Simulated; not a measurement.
The numbers below are computed, except where a source is named.
All-electron atom: Th2+ in [Rn] 5f1 6d0.5 7d0.5 (fractional occupations, a model configuration).

Code: a radial shooting solver on a logarithmic mesh with Libxc functionals. Model: scalar-relativistic Kohn-Sham, PBE, spin-polarised, spherical densities, finite nucleus; open shells are filled with parallel spins first (spin-orbit coupling, left out, can overturn this in heavy ions); Fermi nuclear charge, rms radius 5.7848 fm.

Energy parts (hartree):
part                       energy
total                 -26432.6531
kinetic                30775.8648
electron-nucleus      -66593.4044
Hartree                 9837.9775
exchange-correlation    -453.0909

Orbitals (lengths in bohr, moments of r in powers of bohr; <r^-3> diverges for s and p1/2):
| orbital | occ. | eigenvalue (hartree) | <r^-3> | <r> |
|---|---|---|---|---|
| 1s up | 1 | -4039.526 | - | 0.01410 |
| 1s down | 1 | -4039.526 | - | 0.01410 |
| 2s up | 1 | -749.4866 | - | 0.05924 |
| 2s down | 1 | -749.4862 | - | 0.05924 |
| 2p up | 3 | -627.7396 | 43280 | 0.05487 |
| 2p down | 3 | -627.7394 | 43280 | 0.05487 |
| 3s up | 1 | -188.1455 | - | 0.1528 |
| 3s down | 1 | -188.1428 | - | 0.1528 |
| 3p up | 3 | -154.1301 | 10410 | 0.1565 |
| 3p down | 3 | -154.1274 | 10410 | 0.1565 |
| 3d up | 5 | -123.5060 | 1179 | 0.1422 |
| 3d down | 5 | -123.5038 | 1179 | 0.1422 |
| 4s up | 1 | -47.59232 | - | 0.3318 |
| 4s down | 1 | -47.59036 | - | 0.3318 |
| 4p up | 3 | -36.46374 | 2701 | 0.3565 |
| 4p down | 3 | -36.46210 | 2701 | 0.3565 |
| 4d up | 5 | -24.88718 | 277.6 | 0.3707 |
| 4d down | 5 | -24.88540 | 277.5 | 0.3707 |
| 4f up | 7 | -12.49237 | 61.15 | 0.3703 |
| 4f down | 7 | -12.48965 | 61.15 | 0.3702 |
| 5s up | 1 | -10.78650 | - | 0.6981 |
| 5s down | 1 | -10.77683 | - | 0.6978 |
| 5p up | 3 | -7.40025 | 615.9 | 0.7859 |
| 5p down | 3 | -7.38716 | 617.1 | 0.7854 |
| 5d up | 5 | -3.74861 | 50.49 | 0.9326 |
| 5d down | 5 | -3.73110 | 50.65 | 0.9316 |
| 5f up | 1 | -0.59189 | 4.134 | 1.621 |
| 5f down | 0 | -0.56649 | 4.172 | 1.617 |
| 6s up | 1 | -2.14558 | - | 1.549 |
| 6s down | 1 | -2.11914 | - | 1.547 |
| 6p up | 3 | -1.33690 | 99.87 | 1.886 |
| 6p down | 3 | -1.30904 | 100.1 | 1.885 |
| 6d up | 0.5 | -0.57517 | 4.906 | 2.775 |
| 6d down | 0 | -0.54881 | 4.849 | 2.782 |
| 6f up | 0 | -0.20603 | 0.2085 | 6.626 |
| 7s up | 0 | -0.57834 | - | 3.591 |
| 7s down | 0 | -0.55507 | - | 3.573 |
| 7p up | 0 | -0.40645 | 15.83 | 4.628 |
| 7d up | 0.5 | -0.24916 | 0.9212 | 6.648 |

The highest occupied level is 7d up at -6.780 eV. The configuration is held as typed, so some empty levels lie below it. The density falls to 0.001 e/bohr^3 at r = 3.94 bohr. Summed over all electrons, <r^2> = 81.89 bohr^2, which gives a Langevin (diamagnetic) susceptibility term of -64.9 x 10^-6 cm^3/mol. The spin density at the nucleus is -10.078 e/bohr^3 (1s 0.005, 2s -0.347, 3s -1.398, 4s 1.549, 5s -7.136, 6s -2.752). Spin moment in Bohr magnetons: 2. The electron density at the nucleus is 5.728e+06 e/bohr^3 (large components only).

Cost: the calculation behind this needed 0.39 s of wall time on one thread of Arm Neoverse V2. The host was shared with other jobs, which can slow a run.
